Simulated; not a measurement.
Species: neutral moscovium. Configuration: [Rn] 5f14 6d10 7s2 7p2 6f1 (a chosen configuration; the ground configuration is not known). All-electron calculation, scalar-relativistic Kohn-Sham, PBEsol, spin-polarised, spherical densities, finite nucleus; open shells are filled with parallel spins first (spin-orbit coupling, left out, can overturn this in heavy ions); Fermi nuclear charge, rms radius 6.1 fm (estimated from 0.836 A^(1/3) + 0.57 fm). Program: a radial shooting solver on a logarithmic mesh with Libxc functionals.

Radial electron density D(r) = 4 pi r^2 rho(r):

r (bohr)  D(r) (e/bohr)  spin D(r)
0.001918          134.0  -0.000226
0.002772          163.9  -0.000105
0.004037          183.4   0.000336
0.005833          182.5    0.00145
0.008428          163.7    0.00379
0.01218           152.8    0.00771
0.01774           184.9     0.0117
0.02562           237.0    0.00996
0.03702           228.0  -0.000491
0.05349           192.0   -0.00109
0.07791           236.7     0.0174
0.1126            207.8    0.00231
0.1626            171.9     0.0180
0.235             176.8     0.0115
0.3422            84.83     0.0381
0.4945            81.74     0.0103
0.7145            47.77     0.0958
1.032             25.32     0.0588
1.503             12.32     0.0471
2.172             4.409      0.830
3.139             1.226      0.767
4.535            0.2205      0.203
6.605           0.02217     0.0221
9.543           0.03102     0.0310
13.79           0.07622     0.0762
19.92           0.05819     0.0582
29.01          0.004695    0.00469

D(r) has 6 maxima, at r = 0.00478, 0.0296, 0.0871, 0.203, 0.468, 16.1 bohr, and minima at 0.0116, 0.0531, 0.148, 0.386, 7.45 bohr, inside which lie 1.77, 10.48, 30.18, 62.90, 114.02 electrons.

Cost: the run behind this took 0.4 s of wall time on one thread (processor not recorded).
